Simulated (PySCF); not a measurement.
Cl₃Pb (SMILES [Cl][Pb-]([Cl])[Cl]), charge -1, singlet, at a GFN2-xTB geometry (such geometries of metal compounds can be far from the true shape) (core potentials on Pb).

Input for PySCF:
```python
from pyscf import gto, scf, dft

mol = gto.Mole()
mol.atom = '''
    Pb   -0.003618    0.007159    0.424086
    Cl    2.271127   -0.563430   -0.653220
    Cl   -0.648528    2.226126   -0.725219
    Cl   -1.605147   -1.697227   -0.667150
'''
mol.basis = 'def2-sv(p)'
mol.ecp = {'Pb': 'def2-sv(p)'}
mol.charge = -1
mol.spin = 0
mol.verbose = 4
mol.build()

mf = dft.RKS(mol)
mf.xc = 'pbe'
mf = mf.density_fit(auxbasis='def2-universal-jkfit')
mf.kernel()
```

Task: Estimate the HOMO-LUMO gap that DF-PBE/def2-SV(P) run with PySCF returns for this input.

Result: 4.13 eV

Task: Give the Mulliken (on the basis functions themselves) charges in atom order at the level DF-PBE/def2-SV(P).

Result: Pb1 0.41, Cl2 -0.47, Cl3 -0.47, Cl4 -0.47

Task: Give the number of basis functions at the level DF-PBE/def2-SV(P).

Result: 80

Task: What is the computed HOMO energy (DF-PBE/def2-SV(P))?

Result: -1.39 eV
